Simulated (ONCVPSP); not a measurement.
palladium (Pd): excitation energies, all-electron against ONCV

ONCVPSP 4.0.1 input, shortened (lines: element, Z, core and valence counts, functional; n l f; lmax; l rc ep ncon nbas qcut; lloc lpopt rc5 dvloc0; l nproj debl; icmod fcfact rcfact), PBE, scalar-relativistic:

```
  Pd 46.00    6    3        4      upf
    1    0    2.00
    2    0    2.00
    2    1    6.00
    3    0    2.00
    3    1    6.00
    3    2   10.00
    4    0    2.00
    4    1    6.00
    4    2   10.00
    2
    0    1.00    0.00    3    6    7.30
    1    1.00    0.00    4    7    9.60
    2    1.40    0.00    4    8    8.00
    4    4    0.90    4.00
    0    2    3.20
    1    2    3.80
    2    2    1.10
    3    4.50    1.75
```

Energies are relative to the spin-unpolarised reference configuration 4s2 4p6 4d10; without spin polarisation the order of configurations can differ from experiment. Not all tests gave a result: 1 of 4 tests not solved or not reliable.

```tsv
valence configuration	charge	ΔE all-electron (eV)	error AE − PS (meV)
4s2 4p6 4d9	+1	9.115	-0.1
4s2 4p6 4d8	+2	29.934	-3.5
4s2 4p6 4d9.5	+0.5	3.234	+0.2
```

The ONCVPSP run behind this took 2.5 s of wall time on one thread (processor not recorded).
